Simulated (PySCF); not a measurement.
Calculated properties of `C=CO[SiH2]NC`

Species: C3H9NOSi.
Z-matrix (Å and degrees, PBE0-D3(BJ)/def2-SVP geometry), rows numbered from 1:
```
C 
C   1  1.3334
O   2  1.3473  1  123.40
Si  3  1.6873  2  126.02  1  -167.66
N   4  1.7128  3  116.12  2    79.32
C   5  1.4444  4  125.53  3    71.03
H   1  1.0903  2  119.86  3  -178.74
H   1  1.0921  2  120.95  3     0.73
H   2  1.1011  1  120.80  3   179.02
H   4  1.4836  3  102.70  2  -161.47
H   4  1.4925  3  107.39  2   -39.72
H   5  1.0139  4  118.08  3   -91.21
H   6  1.1031  5  111.55  4   141.16
H   6  1.1055  5  113.53  4   -96.75
H   6  1.1013  5  109.71  4    22.92
```

Among its groups: C=C double bond and Si–H bond.

From PBE0-D3(BJ)/def2-SVP geometry optimisation, gas phase (PySCF):

* Point group: C1
* Rotational constants A, B, C: 5.864, 1.402, 1.248 GHz

PBE0/def2-SVPD ground state, ΔSCF and vertical TDDFT (core frozen in the response) (PySCF):

* Dipole moment: 2.01 D
* HOMO energy: -6.66 eV
* LUMO energy: 0.40 eV
* HOMO–LUMO gap: 7.06 eV
* Lowest singlet excitation: 6.03 eV (206 nm, f = 0.034)
* Strongest line among the 10 lowest singlet transitions: S7 at 7.11 eV (174 nm, f = 0.192)
* Lowest triplet excitation (Tamm–Dancoff): 4.18 eV
* Static isotropic polarisability: 77.9 au
* Vertical ionisation energy: 8.53 eV
* Electronic spatial extent ⟨r²⟩ about the centre of nuclear charge: 1001 bohr²

From PBE/pcSseg-2 ground state and GIAO shieldings, non-relativistic (PySCF):

* 13C chemical shifts (computed TMS as zero) by class: 156.6 (C2), 97.7 (C1), 33.7 (C6) ppm
* 1H chemical shifts (computed TMS as zero) by class: 6.74 (H9), 4.95 (H10/H11), 4.62 (H8), 4.22 (H7), 2.83 (H13/H14/H15), 1.43 (H12) ppm
* Isotropic shieldings of nuclei other than C and H, by class: 207 (N5), 149 (O3), 356 (Si4) ppm

Monoisotopic mass from the formula: 103.0453 u.

The largest Löwdin shares of the HOMO are 0.34 on C1, 0.23 on C2, 0.22 on O3 and 0.07 on N5. The ΔSCF ionisation energy exceeds −ε(HOMO) by 1.87 eV with PBE0. The vertical singlet–triplet gap S1 − T1 is 1.85 eV (TDDFT singlet less Tamm–Dancoff triplet; S1: HOMO→LUMO, weight 0.80; T1: HOMO→LUMO+1, weight 0.71). No computed singlet falls in the visible range (750 to 380 nm, 1.65 to 3.26 eV); S1 lies 2.77 eV above its blue end.

One conformer (not necessarily the lowest) at the PBE0-D3(BJ)/def2-SVP geometry, without solvent or vibrations. NMR classes are plain means over equivalent atoms (diastereotopic ones count apart unless rotation or inversion swaps them), as if these changed places fast; in this geometry the members of some classes differ.

For the TDDFT job (PBE0/def2-SVPD), hardware: one thread of an Arm Neoverse V2, on a shared host. Cost: 90 s wall, 0.91 GiB resident at most.
